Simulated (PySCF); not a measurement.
Here is a job for PySCF.
```python
from pyscf import gto, scf, mcscf, mp
import numpy

mol = gto.M(
    atom='''
C    -0.02333821   -0.27178422    1.23058526
N     0.03459018    0.54534707    0.00080941
C    -0.01095720   -0.26891545   -1.23138777
H     0.81917921   -0.96023702    1.25829085
H     0.01259112    0.36354745    2.11314052
H    -0.94632669   -0.84824181    1.24954279
H     0.89993071    1.10048027    0.00580798
H     0.83180433   -0.95731169   -1.25222260
H     0.03383921    0.36847078   -2.11205406
H    -0.93370156   -0.84531649   -1.26097066
H    -0.75367517    1.20537707   -0.00238562
''',
    basis='6-31g',
    charge=1,
    verbose=3,
)

mf = scf.RHF(mol)
mf.kernel()
mc = mcscf.CASSCF(mf, 4, 4)
mc.fix_spin_(ss=0.0)
noons, natorbs = mcscf.addons.make_natural_orbitals(mp.MP2(mf).run())
mc.kernel(natorbs)
occ = numpy.linalg.eigvalsh(mc.fcisolver.make_rdm1(mc.ci, mc.ncas, mc.nelecas))[::-1]
ss = mc.fcisolver.spin_square(mc.ci, mc.ncas, mc.nelecas)[0]
print('natural occupations', occ.round(4), ' <S^2>', round(ss, 4))
```

Question: What SCF-reference HOMO energy does CASSCF(4,4)/6-31G (PySCF) give?

Answer: -20.37 eV

Question: Predict the SCF-reference HOMO-LUMO gap from CASSCF(4,4)/6-31G.

Answer: 19.72 eV

Question: Predict the SCF-reference Mulliken (on the basis functions themselves) charges in atom order from CASSCF(4,4)/6-31G.

Answer: C1 -0.32, N2 -0.82, C3 -0.32, H4 0.25, H5 0.26, H6 0.25, H7 0.46, H8 0.25, H9 0.26, H10 0.25, H11 0.46

Question: Give the natural occupations of the active orbitals at the level CASSCF(4,4)/6-31G.

Answer: 1.98, 1.98, 0.02, 0.02

Question: What total energy does CASSCF(4,4)/6-31G give?

Answer: -134.598318 Ha
